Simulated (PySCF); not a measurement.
Input for PySCF:
```python
from pyscf import gto, scf, dft

mol = gto.Mole()
mol.atom = '''
    Se    0.00136488    0.00124916    0.68646471
    Cl    1.04133364    1.25945705   -0.69083200
    Cl   -1.04406340   -1.26195537   -0.68209743
'''
mol.basis = 'def2-svp'
mol.verbose = 4
mol.build()

mf = dft.RKS(mol)
mf.xc = 'b3lyp'
mf.kernel()
```

Q: What does this run give for the nuclear repulsion energy, HOMO-LUMO gap, Mulliken (on the basis functions themselves) charges in atom order, dipole moment, number of basis functions, HOMO energy?

A: 
- nuclear repulsion energy: 333.1576 Eh
- HOMO-LUMO gap: 4.12 eV
- Mulliken (on the basis functions themselves) charges in atom order: Se1 0.29, Cl2 -0.14, Cl3 -0.14
- dipole moment: 1.08 D
- number of basis functions: 68
- HOMO energy: -6.49 eV
